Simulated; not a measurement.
Spin gap between two states, R1 and P1; the higher of the two is an excited state, each structure at its B3LYP-D3(BJ)/def2-TZVP stationary point, reached from a drawn start (curvature not checked).
R1, C2HF3O (SMILES O=CC(F)(F)F) (charge 0, multiplicity 1):
```xyz
7

F     -1.17941    -0.37534     1.08814
C     -0.61212     0.00284    -0.07298
F     -1.11265     1.17698    -0.43409
F     -0.93219    -0.91393    -1.00577
C      0.92164     0.03410     0.10002
O      1.57113     1.01763    -0.07619
H      1.34371    -0.94208     0.40088
```
P1, C2HF3O (SMILES O=CC(F)(F)F) (charge 0, multiplicity 3):
```json
[
 {"atom": "F", "x (Å)": "-1.1045", "y (Å)": "-0.1078", "z (Å)": "1.1406"},
 {"atom": "C", "x (Å)": "-0.5907", "y (Å)": "-0.0093", "z (Å)": "-0.1064"},
 {"atom": "F", "x (Å)": "-1.1027", "y (Å)": "1.1015", "z (Å)": "-0.6548"},
 {"atom": "F", "x (Å)": "-1.0178", "y (Å)": "-1.0705", "z (Å)": "-0.8036"},
 {"atom": "C", "x (Å)": "0.9209", "y (Å)": "0.0180", "z (Å)": "-0.1166"},
 {"atom": "O", "x (Å)": "1.5023", "y (Å)": "1.0215", "z (Å)": "0.4707"},
 {"atom": "H", "x (Å)": "1.3925", "y (Å)": "-0.9532", "z (Å)": "0.0701"}
]
```

P less R. No zero-point or thermal terms; singlets are restricted closed shells; open shells are unrestricted.

Correlated levels freeze the cores.

The values were computed with an electronic-structure code. Each number belongs to the level named beside it.

Total energies in hartree:

```csv
structure,PBE/def2-TZVPP,PBE0/def2-TZVPP,CCSD(T)/cc-pVTZ
R1,-451.301746,-451.295958,-450.993783
P1,-451.194092,-451.190013,-450.875585
```

### Question
Work out the spin gap at each level in kcal/mol (1 hartree = 627.50947 kcal/mol), and say how far PBE/def2-TZVPP lies from CCSD(T)/cc-pVTZ.

### Answer
- PBE/def2-TZVPP: (-451.194092) − (-451.301746) = 0.107654 hartree = 67.55 kcal/mol
- PBE0/def2-TZVPP: (-451.190013) − (-451.295958) = 0.105945 hartree = 66.48 kcal/mol
- CCSD(T)/cc-pVTZ: (-450.875585) − (-450.993783) = 0.118198 hartree = 74.17 kcal/mol
PBE/def2-TZVPP less CCSD(T)/cc-pVTZ: -6.62 kcal/mol. CCSD(T)/cc-pVTZ is the level counted from, the highest shown, and no exact or measured value.
